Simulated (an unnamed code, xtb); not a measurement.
System: B₂N, charge 0, multiplicity 2. It need not be the lowest isomer of its formula. SMILES: [B][N][B]

Atoms: B1, N2, B3. Bonds: B1-N2, N2-B3.

Optimised bond lengths (Å) and angles (degrees) at several levels: GFN1-xTB with xtb; GFN2-xTB with xtb; SVWN5/def2-TZVP with the unnamed code; r2SCAN/def2-TZVP with the unnamed code; PBE0/def2-TZVP with the unnamed code.

| coordinate | GFN1-xTB | GFN2-xTB | SVWN5/def2-TZVP | r2SCAN/def2-TZVP | PBE0/def2-TZVP |
|---|---|---|---|---|---|
| B1-N2 | 1.324 | ___ | 1.312 | 1.316 | 1.312 |
| N2-B3 | 1.324 | ___ | 1.312 | 1.316 | 1.312 |
| B1-N2-B3 | 180.0 | 180.0 | 180.0 | 180.0 | 180.0 |

What belongs in the gaps?


- B1-N2, GFN2-xTB: 1.297
- N2-B3, GFN2-xTB: 1.297
